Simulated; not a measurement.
Values are calculated unless marked as measured or tabulated.
Coulomb parameter of the 6d shell of the rutherfordium ion Rf2+ in the model configuration [Rn] 5f14 6d1 7s1, as a second difference U = [E(n + 0.5) + E(n - 0.5) - 2 E(n)] / (0.5)^2 with all orbitals relaxed. "Bare": the charge of the atom changes with n. "Screened": the 7s shell takes up the change at fixed total charge, which measures U(6d,6d) + U(7s,7s) - 2 U(6d,7s). Code: a radial shooting solver on a logarithmic mesh with Libxc functionals. Model: scalar-relativistic Kohn-Sham, r2SCAN, spin-unpolarised, spherical densities, finite nucleus; meta-GGA in the generalised Kohn-Sham scheme; Fermi nuclear charge, rms radius 5.95 fm (estimated from 0.836 A^(1/3) + 0.57 fm).

| case | configuration | E - E(n) (eV) |
|---|---|---|
| start | [Rn] 5f14 6d1 7s1 | 0.000 |
| bare +0.5 | [Rn] 5f14 6d1.5 7s1 | -7.350 |
| bare -0.5 | [Rn] 5f14 6d0.5 7s1 | 9.625 |
| screened +0.5 | [Rn] 5f14 6d1.5 7s0.5 | 1.147 |
| screened -0.5 | [Rn] 5f14 6d0.5 7s1.5 | -1.158 |

U(bare) = 9.098 eV, U(screened by 7s) = -0.044 eV, against the Slater integral F0(6d,6d) = 10.842 eV with frozen orbitals.

Time and hardware: 5 timed runs behind this took 0.16 to 0.17 s of wall time each (median 0.17 s), on one thread (processor not recorded).
